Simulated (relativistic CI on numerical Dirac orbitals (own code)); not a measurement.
Radial parameters of Bh105+

Method of calculation: Dirac-Coulomb-Breit CI, separate exchange-only KLI orbitals for each configuration, model QED (radiative potential, 1s self-energy scaled to tabulated hydrogen-like ionisation energies), unscaled Slater integrals (own radial code, finite nucleus).

Slater integrals F^k, G^k are unscaled and averaged over j, outside the closed core (none); ζ comes from projecting the Hamiltonian with its Breit term on Σ l·s of the shell.

- 1s 2s: G^0(1s,2s) = 1.1189e+06 cm⁻¹; <r>(1s) = 0.0106, <r^2>(1s) = 0.000162, <r>(2s) = 0.04206, <r^2>(2s) = 0.002165 (bohr units).
- 1s 2p: G^1(1s,2p) = 1.0415e+06, ζ(2p) = 5.0823e+07 cm⁻¹; <r>(1s) = 0.0106, <r^2>(1s) = 0.000162, <r>(2p) = 0.04032, <r^2>(2p) = 0.002039 (bohr units).
- 1s 3s: G^0(1s,3s) = 281370 cm⁻¹; <r>(1s) = 0.01059, <r^2>(1s) = 0.0001617, <r>(3s) = 0.1022, <r^2>(3s) = 0.0121 (bohr units).

Averages of the first 10 configurations, taken without configuration mixing, which lowers the lowest level and can move excited configurations by several eV; other configurations of the list can lie among them:

| Configuration | Parity | States | Average energy above the lowest level (eV) |
| --- | --- | --- | --- |
| 1s2 | even | 1 | 2 |
| 1s 2s | even | 4 | 138017 |
| 1s 2p | odd | 12 | 144366 |
| 1s 3s | even | 4 | 166539 |
| 1s 3p | odd | 12 | 168425 |
| 1s 3d | even | 20 | 169745 |
| 1s 4s | even | 4 | 176065 |
| 1s 4p | odd | 12 | 176845 |
| 1s 4d | even | 20 | 177396 |
| 1s 4f | odd | 28 | 177575 |

Time and hardware: a run of the calculation behind this took 1.6 s of wall time on one thread (processor not recorded).
